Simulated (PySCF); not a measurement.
Positional isomers: butadiene amino+boryl. All species are isolated molecules in the gas phase. One relaxed conformer stands for each flexible species; it need not be the lowest. Strings in code marks are SMILES. All members: neutral, multiplicity 1. Level: PBE0-D4/def2-TZVP (PySCF). Delta-SCF ions had no search for a lower state.  The removal energy is E(N − 1 electrons) − E(N electrons) at the parent's geometry; ε(HOMO) is measured against the vacuum level.

| species | −ε(HOMO) (eV) | vertical ionisation energy (Delta-SCF) (eV) |
|---|---|---|
| `B/C(C=C)=C\N` | 5.77 | withheld |
| `B/C=C/C=C\N` | 6.03 | 7.83 |
| `B/C(C=C)=C/N` | 6.06 | 7.91 |
| `BC(=C)C(=C)N` | 6.15 | 8.10 |
| `B/C=C/C(=C)N` | 6.47 | 8.33 |
| `B/C=C(/N)C=C` | 6.55 | 8.39 |

Fit vertical ionisation energy (Delta-SCF) = a + b·x to the 5 complete rows by least squares, with x = −ε(HOMO) in eV. Give a, b and the rms residual, and predict the withheld value.

Means of the 5 rows: x̄ = 6.252, ȳ = 8.112 eV. Σ(x − x̄)² = 0.23288 and Σ(x − x̄)(y − ȳ) = 0.23298, so b = 1.000 and a = ȳ − b·x̄ = 1.860 eV. The rms residual is 0.049 eV. At x = 5.77 the line gives 7.63 eV, outside the range of the fitted rows. The run for `B/C(C=C)=C\N` gave 7.62 eV, so the line is off by 0.01 eV, within twice the rms residual.

Codes: PySCF.
